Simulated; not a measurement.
The numbers below are computed, except where a source is named.
These are the eigenvalues of the occupied orbitals of an atom or ion with whole-number occupations (eV). Level of theory: scalar-relativistic Kohn-Sham, LDA (Slater exchange, VWN5 correlation), spin-polarised, spherical densities, finite nucleus; Fermi nuclear charge, rms radius of each element as measured or else 0.836 A^(1/3) + 0.57 fm (a radial shooting solver on a logarithmic mesh with Libxc functionals).

orbital  eigenvalue
1s down   -149945.5
1s up     -149945.5
2s up     -29309.17
2s down   -29309.11
2p up     -23367.84
2p down   -23367.77
3s up     -7720.228
3s down   -7719.295
3p up     -6108.613
3p down   -6107.626
3d up     -4926.237
3d down   -4925.424
4s up     -2161.511
4s down   -2160.829
4p up     -1637.199
4p down   -1636.561
4d up     -1186.955
4d down   -1186.250
4f up     -737.5197
4f down   -736.5473
5s up     -589.3695
5s down   -586.6126
5p up     -418.8286
5p down   -415.5180
5d up     -261.4417
5d down   -257.8384
6s up     -166.8286
6s down   -164.0942
6p up     -120.6174
6p down   -118.6759
5f up     -114.7650
5f down   -111.3208

Which element is it, and in what charge state? The configuration may be excited. Open shells, if any, are filled with parallel spins first.

Answer. Z = 102, nobelium, charge +7: No7+ in [Rn] 5f9. The list shows which subshells hold electrons but not how many an open one holds; the 1s level, -5510.4 hartree, gives Z - s = 105.0 by -(Z - s)^2/2, which with screening and relativity narrows Z to a few neighbours, and the depths of the outer levels then fix element, charge and occupations together.

Run time: the calculation behind this took 0.33 s of wall time on one thread (processor not recorded).
